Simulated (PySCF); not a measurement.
Species: C4H6GeO.
Atom-mapped SMILES: `[GeH3:1][c:2]1[cH:3][cH:4][cH:5][o:6]1` (hydrogens: H7, H8, H9 on Ge1; H10 on C3; H11 on C4; H12 on C5)

Method used: core-valence-separated Tamm–Dancoff BHandHLYP/aug-pcX-1 (pcseg-1 on H, def2-SVPD on Ge) in PySCF, non-relativistic, gas phase, PBE0-D3(BJ)/def2-SVP geometry.

Computed carbon K-edge spectrum, Gaussian lines of 0.5 eV full width, highest printed point 100; it ends one width below the last computed root. No empirical shift is added; at this level the pattern usually sits a few eV under experiment.

```json
{"photon energy (eV)": "282.8", "absorption": "0"}
{"photon energy (eV)": "282.9", "absorption": "2"}
{"photon energy (eV)": "283.0", "absorption": "5"}
{"photon energy (eV)": "283.1", "absorption": "13"}
{"photon energy (eV)": "283.2", "absorption": "27"}
{"photon energy (eV)": "283.3", "absorption": "44"}
{"photon energy (eV)": "283.4", "absorption": "62"}
{"photon energy (eV)": "283.5", "absorption": "75"}
{"photon energy (eV)": "283.6", "absorption": "79"}
{"photon energy (eV)": "283.7", "absorption": "73"}
{"photon energy (eV)": "283.8", "absorption": "64"}
{"photon energy (eV)": "283.9", "absorption": "61"}
{"photon energy (eV)": "284.0", "absorption": "69"}
{"photon energy (eV)": "284.1", "absorption": "86"}
{"photon energy (eV)": "284.2", "absorption": "100"}
{"photon energy (eV)": "284.3", "absorption": "98"}
{"photon energy (eV)": "284.4", "absorption": "79"}
{"photon energy (eV)": "284.5", "absorption": "52"}
{"photon energy (eV)": "284.6", "absorption": "28"}
{"photon energy (eV)": "284.7", "absorption": "12"}
{"photon energy (eV)": "284.8", "absorption": "4"}
{"photon energy (eV)": "284.9", "absorption": "1"}
{"photon energy (eV)": "285.0", "absorption": "0"}
{"photon energy (eV)": "285.1", "absorption": "0"}
{"photon energy (eV)": "285.2", "absorption": "0"}
{"photon energy (eV)": "285.3", "absorption": "1"}
{"photon energy (eV)": "285.4", "absorption": "2"}
{"photon energy (eV)": "285.5", "absorption": "6"}
{"photon energy (eV)": "285.6", "absorption": "13"}
{"photon energy (eV)": "285.7", "absorption": "22"}
{"photon energy (eV)": "285.8", "absorption": "30"}
{"photon energy (eV)": "285.9", "absorption": "33"}
{"photon energy (eV)": "286.0", "absorption": "30"}
{"photon energy (eV)": "286.1", "absorption": "24"}
{"photon energy (eV)": "286.2", "absorption": "17"}
{"photon energy (eV)": "286.3", "absorption": "12"}
{"photon energy (eV)": "286.4", "absorption": "8"}
{"photon energy (eV)": "286.5", "absorption": "6"}
{"photon energy (eV)": "286.6", "absorption": "7"}
{"photon energy (eV)": "286.7", "absorption": "11"}
{"photon energy (eV)": "286.8", "absorption": "20"}
{"photon energy (eV)": "286.9", "absorption": "32"}
{"photon energy (eV)": "287.0", "absorption": "42"}
{"photon energy (eV)": "287.1", "absorption": "48"}
{"photon energy (eV)": "287.2", "absorption": "47"}
{"photon energy (eV)": "287.3", "absorption": "41"}
```

**Question.** Assign the maxima to core holes.

**Answer.** 4 maxima:
- 283.6 eV: C4 (aromatic CH carbon), 283.68 eV, f = 0.060, 1s→π*, 57 % of the height at the exact maximum; C3 (aromatic CH carbon), 283.44 eV, f = 0.051, 1s→π*, 42 % of the height at the exact maximum
- 284.2 eV: C5 (aromatic CH next to a ring oxygen), 284.29 eV, f = 0.066, 1s→π*, 53 % of the height at the exact maximum; C2 (substituted aromatic carbon), 284.20 eV, f = 0.057, 1s→π*, 46 % of the height at the exact maximum
- 285.9 eV: C3 (aromatic CH carbon), 285.91 eV, f = 0.016, 41 % of the height at the exact maximum; C4 (aromatic CH carbon), 285.84 eV, f = 0.014, 33 % of the height at the exact maximum; C4 (aromatic CH carbon), 285.93 eV, f = 0.009, 22 % of the height at the exact maximum
- 287.1 eV: C2 (substituted aromatic carbon), 287.02 eV, f = 0.034, 51 % of the height at the exact maximum; C5 (aromatic CH next to a ring oxygen), 287.24 eV, f = 0.019, 29 % of the height at the exact maximum

Further lines of some strength in the range: C3, 286.29 eV, f = 0.008; C3, 287.22 eV, f = 0.006.

Roots within 0.03 eV on the same or equivalent atoms count as one line; shares under 12 % aren't listed.

Vibrational structure and lifetime widths aren't in the curve. The ionisation threshold wasn't computed; near and above it a finite basis only mimics Rydberg series and continuum. The BHandHLYP/aug-pcX-1 (pcseg-1 on H, def2-SVPD on Ge) calculation is non-relativistic and has no spin–orbit coupling, an omission that weighs most on germanium.

Cost: the PySCF run behind this (12 atoms in its input) took 32 s of wall time on one thread (processor not recorded).
